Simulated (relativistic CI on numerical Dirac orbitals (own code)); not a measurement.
Radial Dirac CI calculation of Md V: levels, rates and radial parameters.

Command:

```sh
python run_levels.py task.json out
```

Input:

```
atom Md  Z=101  charge=4  electrons=97
nucleus A=258  rms_radius_fm=5.8921
hamiltonian dirac-coulomb  breit=on  qed=on  c_scale=1
orbitals kli  potential=per-configuration
slater_scale 0.85
correlation p86
mixing on
configurations
  [Rn] 5f11
  [Rn] 5f10 6d
  [Rn] 5f9 6d2
  [Xe] 4f14 5d10 5f13 6s2 6p4
  [Rn] 5f10 7s
  [Xe] 4f14 5d10 5f12 6s2 6p5
  [Xe] 4f14 5d10 5f11 6s2 6p5 6d
  [Rn] 5f10 5g
  [Rn] 5f10 7p
  [Xe] 4f14 5d10 5f11 6s2 6p5 6f
end
```

Hardware: one thread of Neoverse-V2, on a shared host. Rates were computed among at most 200 levels.

(1) How large is the problem, and how long does it take?

Answers

(1) 16659 determinants at the lowest M give 16659 levels; 100 SCF iterations in all; about 98 s of CPU and 1.1 GiB at the peak.
